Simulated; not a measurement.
Consider the substitution at a C–O bond: `[SiH3]OC1=N[SiH2]1` + HCl → `ClC1=N[SiH2]1` + `O[SiH3]`.

Gas-phase electronic energies from the program, PBE0-D4/def2-TZVP geometries. CBS: MP2 limit from def2 TZ/QZ plus the TZ coupled-cluster correction, frozen cores. This one scheme is used for every species. Functionals use def2-TZVPP.

`[SiH3]OC1=N[SiH2]1`:

Z-matrix (Å, degrees):
```
Si
O 1 1.695
H 1 1.479 2 103.0
H 1 1.480 2 110.2 3 118.5
H 1 1.480 2 110.2 3 -118.5
C 2 1.317 1 119.1 3 -180.0
Si 6 1.772 2 160.1 1 180.0
N 6 1.279 2 130.4 1 -0.0
H 7 1.479 6 122.4 2 -81.0
H 7 1.479 6 122.4 2 81.0
```

HCl:

Z-matrix (Å, degrees):
```
Cl
H 1 1.279
```

`ClC1=N[SiH2]1`:

Cartesian coordinates in Å:
```
Cl 0.002 -2.460 -0.929
C 0.012 -0.938 -0.152
N 0.071 -0.656 1.080
Si -0.014 0.823 0.057
H 1.205 1.641 -0.094
H -1.275 1.589 0.038
```

`O[SiH3]`:

Z-matrix (Å, degrees):
```
Si
O 1 1.648
H 1 1.489 2 111.7
H 1 1.489 2 111.7 3 120.9
H 1 1.481 2 105.9 3 -119.6
H 2 0.957 1 117.9 3 -60.5
```

| species | ωB97M-V energy (Eh) |
| --- | --- |
| `[SiH3]OC1=N[SiH2]1` | -750.04420 |
| HCl | -460.79014 |
| `ClC1=N[SiH2]1` | -843.68379 |
| `O[SiH3]` | -367.14241 |

(1) Work out ΔE.

Largest T1 diagnostic among the species: 0.015.

## Answers

(1) ΔE = (-843.68379) + (-367.14241) − (-750.04420) − (-460.79014) = 0.00814 Eh = +5.1 kcal/mol. CCSD(T)/CBS gives +4.3 kcal/mol.

The D4 term adds +1.2 kcal/mol with B3LYP and +0.7 kcal/mol with PBE0; it sums over pairs of atoms, weighted by their polarisabilities, and B3LYP, whose exchange is more repulsive, gets the larger term. In def2-TZVPP, CCSD(T) changes the Hartree–Fock value by −1.2 kcal/mol (the triples alone add −0.3 kcal/mol) and MP2 changes it by −2.1 kcal/mol.

B3LYP here is the variant with VWN-RPA as its local correlation; programs differ in this.

Wall times of runs on species here (2 to 10 atoms): PBE0-D4/def2-TZVPP single point (4 runs), 0.2 to 4.2 s each on 2 to 4 threads; wB97M-V/def2-TZVPP single point (4 runs), 0.8 to 15 s each on 2 to 4 threads; PBE0-D4/def2-TZVP relaxation (4 runs), 0.65 to 38 s each on 2 to 4 threads; PBE0-D4/def2-TZVP vibrational analysis (3 runs), 1.5 to 61 s each on 2 threads. They ran on Arm Neoverse V1 or Arm Neoverse V2 (where recorded). Some hosts were shared, and the program was a development build.
